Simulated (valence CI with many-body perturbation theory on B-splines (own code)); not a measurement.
Fr56+: calculated level list

Computed by configuration interaction combined with many-body perturbation theory (CI+MBPT): three valence electrons over a frozen Dirac-Fock core [Ar] 3d10, a basis of 11 s, 11 p, 10 d, 8 f, 5 g, 2 h functions for each j, with the one-electron correlation potential Σ1 (screened to all orders), the two-electron term Σ2, the three-electron term Σ3, Breit, model QED; selected single and double excitations, second order for the rest, scaled by the run's own slope (own B-spline code, finite nucleus).

No measured spectrum was set against this ion. As an estimate, large intervals hold to a few tenths of a per cent, small ones and those within an open d or f shell to about a per cent.

Levels 46 to 90 of 171, with energies above the lowest level, (4s^2 4p1/2) J=1/2. "Leading %" is the weight of the configuration and term that name the level; weights of strongly mixed levels are sums over their largest components and can fall short. In the jj column 3d3/2^4 stands for four electrons in 3d with j = 3/2.

```tsv
No.	Configuration	Term	J	E (eV)	Leading %	g	Leading jj
46	4s 4p 4d	2D°	3/2	848.5	42	1.142	4s 4p3/2 4d5/2 (90 %)
47	4s 4p 4f	2D	5/2	850.1	40	1.057	4s 4p1/2 4f7/2 (94 %)
48	4s 4p 4d	2F°	7/2	858.2	65	1.220	4s 4p3/2 4d5/2 (98 %)
49	4s 4p 4d	2P°	1/2	863.2	85	0.715	4s 4p3/2 4d5/2 (96 %)
50	4s 4p 4d	2P°	3/2	868.1	75	1.306	4s 4p3/2 4d5/2 (98 %)
51	4s 4p 4d	2D°	5/2	872.3	61	1.110	4s 4p3/2 4d5/2 (96 %)
52	4p2 4d	2F	5/2	921.1	51	0.948	4p1/2 4p3/2 4d3/2 (96 %)
53	4p2 4d	4F	3/2	923.8	41	0.907	4p1/2 4p3/2 4d3/2 (99 %)
54	4p2 4d	4D	1/2	924.3	81	0.166	4p1/2 4p3/2 4d3/2 (99 %)
55	4p2 4d	2G	7/2	930.3	50	1.030	4p1/2 4p3/2 4d3/2 (94 %)
56	4p2 4d	2D	3/2	944.9	41	1.155	4p1/2 4p3/2 4d3/2 (96 %)
57	4p2 4d	2D	5/2	947.0	34	1.168	4p1/2 4p3/2 4d3/2 (90 %)
58	4p2 4d	2P	1/2	947.4	36	1.724	4p1/2 4p3/2 4d3/2 (95 %)
59	4p2 4f	2F°	5/2	971.3	40	0.846	4p1/2^2 4f5/2 (99 %)
60	4p2 4d	4D	7/2	971.8	48	1.305	4p1/2 4p3/2 4d5/2 (99 %)
61	4p2 4d	2G	9/2	976.0	62	1.179	4p1/2 4p3/2 4d5/2 (95 %)
62	4p2 4d	2P	3/2	979.7	49	1.348	4p1/2 4p3/2 4d5/2 (97 %)
63	4p3	2P°	3/2	980.9	50	1.300	4p3/2^3 (97 %)
64	4p2 4d	2D	5/2	981.3	39	1.119	4p1/2 4p3/2 4d5/2 (94 %)
65	4p2 4f	2F°	7/2	987.8	36	1.137	4p1/2^2 4f7/2 (99 %)
66	4p2 4d	2F	7/2	993.6	59	1.116	4p1/2 4p3/2 4d5/2 (91 %)
67	4p2 4d	4P	5/2	994.2	38	1.256	4p1/2 4p3/2 4d5/2 (93 %)
68	4s 4d2	4F	3/2	997.3	31	0.760	4p1/2 4p3/2 4d5/2 (58 %)
69	4p2 4d	2P	1/2	998.5	55	1.190	4p1/2 4p3/2 4d5/2 (95 %)
70	4s 4d2	4F	3/2	999.1	46	0.661	4s 4d3/2^2 (58 %)
71	4s 4d2	4F	5/2	1006.0	48	1.062	4s 4d3/2^2 (89 %)
72	4s 4d2	4P	1/2	1014.1	59	2.255	4s 4d3/2^2 (92 %)
73	4s 4d2	4F	7/2	1041.2	60	1.163	4s 4d3/2 4d5/2 (71 %)
74	4s 4d2	4F	5/2	1044.2	34	1.164	4s 4d3/2 4d5/2 (75 %)
75	4s 4d2	2G	9/2	1045.6	42	1.157	4s 4d3/2 4d5/2 (57 %)
76	4s 4d2	4P	3/2	1048.5	72	1.437	4s 4d3/2 4d5/2 (90 %)
77	4s 4d2	2G	7/2	1052.6	42	1.002	4s 4d3/2 4d5/2 (70 %)
78	4s 4p 4f	4D	3/2	1055.8	27	1.081	4s 4p3/2 4f5/2 (52 %)
79	4s 4d2	4P	5/2	1056.4	30	1.165	4s 4d3/2 4d5/2 (53 %)
80	4s 4p 4f	4F	7/2	1058.1	34	1.113	4s 4p3/2 4f5/2 (69 %)
81	4s 4p 4f	4D	1/2	1060.2	97	0.026	4s 4p3/2 4f5/2 (97 %)
82	4s 4d2	2F	5/2	1060.5	38	1.015	4s 4d3/2 4d5/2 (54 %)
83	4s 4p 4f	4D	3/2	1063.0	43	1.045	4s 4d3/2 4d5/2 (46 %)
84	4s 4p 4f	4F	9/2	1063.5	56	1.245	4s 4p3/2 4f7/2 (66 %)
85	4s 4d2	2P	1/2	1066.1	64	1.204	4s 4d3/2 4d5/2 (87 %)
86	4s 4p 4f	4G	11/2	1067.5	100	1.266	4s 4p3/2 4f7/2 (100 %)
87	4s 4p 4f	2F	7/2	1069.5	41	1.189	4s 4p3/2 4f7/2 (87 %)
88	4s 4p 4f	2F	5/2	1072.3	52	1.002	4s 4p3/2 4f7/2 (59 %)
89	4s 4d2	4F	9/2	1073.2	43	1.214	4s 4p3/2 4f5/2 (35 %)
90	4s 4p 4f	2F	5/2	1079.5	49	1.020	4s 4p3/2 4f5/2 (52 %)
```

Where two levels of one J and parity lie close, their mixing, g and order are uncertain.

Timing: the calculation behind this took 1.7 min of wall time on one thread of Arm Neoverse V1. The host was shared, so the time is rough.
